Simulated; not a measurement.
**One elementary step**

Start structure (C$_{2}$H$_{10}$AlN, singlet), relaxed at PBE0-D4/def2-TZVP:

Al1  (-0.169, -1.168, -0.344)
H2  (0.784, -1.558, -1.552)
C3  (0.410, -1.084, 1.516)
N4  (-1.875, -0.900, -0.744)
H5  (1.472, 1.148, -0.987)
C6  (0.822, 1.914, -0.561)
H7  (-0.253, -0.468, 2.130)
H8  (1.423, -0.681, 1.606)
H9  (0.428, -2.085, 1.963)
H10  (-2.601, -0.673, -0.083)
H11  (-2.262, -0.972, -1.671)
H12  (1.029, 2.020, 0.504)
H13  (1.018, 2.858, -1.069)
H14  (-0.226, 1.647, -0.708)
(Å)

The step: CH₆AlN ([CH3][AlH][NH2]) + CH₄ → C₂H₈AlN ([CH3][Al]([CH3])[NH2]) + H₂; bonds formed: Al1–C6, H2–H5; bonds broken: Al1–H2, H5–C6. Program: an electronic-structure code. Basis: def2-TZVPP and def2-QZVPP. Cores are frozen in the correlated methods. Extrapolation: Hartree–Fock as exp(−7.88 √X), correlation as X^−2.97. Energies below are by CCSD(T) at an estimated basis limit (MP2 extrapolated from triple and quadruple zeta, plus CCSD(T) − MP2 in triple zeta).

Question: What are the electronic barrier and the energy of the step, from the start structure to the end structure? (An estimate is asked for; the value comes from the calculation.)

Answer: By the calculation: Barrier 171.6 kJ/mol; step energy 27.9 kJ/mol (uphill); reverse barrier, their difference, 143.7 kJ/mol. Barrier and step energy count from the start structure, the reverse barrier from the end structure.

The saddle point: One imaginary mode of 1336i cm⁻¹.
```json
{"pair": "Al1–C6", "start (Å)": "3.24", "saddle (Å)": "2.13", "end (Å)": "1.95"}
{"pair": "H2–H5", "start (Å)": "2.85", "saddle (Å)": "1.07", "end (Å)": "0.75"}
{"pair": "Al1–H2", "start (Å)": "1.59", "saddle (Å)": "1.76", "end (Å)": "2.70"}
{"pair": "H5–C6", "start (Å)": "1.09", "saddle (Å)": "1.47", "end (Å)": "3.37"}
```

Zero-point energy (harmonic, PBE0-D4): ZPE is 298.7 kJ/mol at the start and 291.0 kJ/mol at the saddle, so the barrier goes from 171.6 to 163.9 kJ/mol.

No T1 diagnostic of these runs exceeds 0.011.

Labels in which every atom is bracketed show which atoms are joined, not bond orders.

For scale, one of the runs: CCSD(T)/def2-TZVPP, 275 basis functions, launched by `dft run in.yaml --threads 4 --pin off --events-out ev --progress --plain --max-ram 9574MiB`. Hardware: 4 CPU threads of an AMD EPYC, shared host. Wall time 4.8 min; peak host memory 7.4 GiB.
